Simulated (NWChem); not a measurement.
AlPH$_{6}$O; SMILES of its parts P.[OH][AlH2]

```xyz
9

Al    -0.6208     0.9535    -0.0973
H     -1.3192     0.9132     1.3436
H     -1.4750     0.8449    -1.4400
O      0.9138     1.7269    -0.2657
H      1.3871     2.1050     0.4767
P      0.0555    -1.5617    -0.1722
H      0.8748    -2.1652     0.8174
H      0.7532    -2.0192    -1.3190
H     -0.9941    -2.5160    -0.1760
```
Atoms are numbered in this order, from 1.

Program: NWChem. Pople sets run with spherical d functions. Geometry: optimised at PBE0/def2-SVP. Static field.

```json
[
 {"level": "PBE/6-31+G*", "isotropic polarisability (bohr³)": "60.3", "anisotropy (bohr³)": "18.5"},
 {"level": "B3LYP/6-31+G*", "isotropic polarisability (bohr³)": "56.9", "anisotropy (bohr³)": "14.8"},
 {"level": "LC-BLYP (range parameter 0.33 per bohr)/6-31+G*", "isotropic polarisability (bohr³)": "56.3", "anisotropy (bohr³)": "12.6"},
 {"level": "CAM-B3LYP/6-31+G*", "isotropic polarisability (bohr³)": "…", "anisotropy (bohr³)": "12.6"}
]
```

Question: Fill in the missing entries.

Answer: 
- CAM-B3LYP/6-31+G*, isotropic polarisability (bohr³): 55.4
